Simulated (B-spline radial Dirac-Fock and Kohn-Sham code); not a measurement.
Po⁸³⁺: scattering cross sections and density moments

System: polonium as Po⁸³⁺ in the configuration 1s1.

Method: Dirac-Fock densities. Computed with a radial finite-basis atomic code.

```
Sum of ⟨r⟩                          : 0.01537 bohr
Sum of ⟨r²⟩                         : 0.0003278 bohr²
Sum of ⟨1/r⟩                        : 106.04 per bohr
Langevin diamagnetic susceptibility : -0.000260 × 10⁻⁶ cm³/mol
Lamb shielding (α²/3)Σ⟨1/r⟩         : 1882 ppm
```

Coherent scattering is the Thomson cross section weighted by f₀², without anomalous dispersion; incoherent scattering is Klein-Nishina weighted by S. The Lamb formula is the non-relativistic shielding expression. Electron correlation is left out. A dash stands where the photon energy is too low for the approximation behind that column; near and below the binding energies the other columns are rough too.

```
hν (keV)  coherent (b)  incoherent (b)  incoherent per electron (b)
       2        0.6652               –                            –
       5        0.6650               –                            –
  8.0478        0.6646               –                            –
      10        0.6642               –                            –
      30        0.6560               –                            –
     200        0.4042               –                            –
     500        0.1330               –                            –
    1000       0.04158          0.1802                        0.180
```
